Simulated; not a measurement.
Species: neutral calcium. Configuration: [Ar] 4s2 (the NIST ground configuration).

All-electron calculation, non-relativistic Kohn-Sham, PW91, spin-unpolarised, spherical densities, point nucleus. Program: a radial shooting solver on a logarithmic mesh with Libxc functionals.

Energy parts (eV):
| part | energy |
|---|---|
| total | -18437.671 |
| kinetic | 18418.697 |
| electron-nucleus | -43643.891 |
| Hartree | 7767.743 |
| exchange-correlation | -980.221 |

Orbitals (lengths in bohr, moments of r in powers of bohr; <r^-3> diverges for s and p1/2; r(max) is where P^2 peaks; r(90%) holds 90 % of the orbital's charge):
orbital  occ.  eigenvalue (eV)   <1/r>  <r^-3>   r(max)  r(90%)
1s          2        -3929.184   19.54       -  0.05081   0.138
2s          2        -410.8056   4.006       -   0.3021   0.571
2p          6        -334.7346   3.936   183.3   0.2474   0.542
3s          2         -46.7168   1.201       -   0.9987    1.74
3p          6         -28.1156   1.076   19.26    1.049    1.97
4s          2          -3.7836  0.3200       -    3.405    6.04

The highest occupied level is 4s at -3.784 eV. The density falls to 0.001 e/bohr^3 at r = 5.09 bohr. For comparison, the ionisation energy in NIST's Atomic Spectra Database is 6.113 eV (measured). In exact Kohn-Sham theory the highest level is minus the ionisation energy, but local and semilocal functionals leave it too shallow, through self-interaction and a potential that decays too fast; potentials with the right tail come closer. Virial ratio -V/T = 2.00103. Summed over all electrons, <r^2> = 53.03 bohr^2, which gives a Langevin (diamagnetic) susceptibility term of -42 x 10^-6 cm^3/mol. The electron density at the nucleus is 5328 e/bohr^3.

Run time: the calculation behind this took 0.09 s of wall time on one thread (processor not recorded).
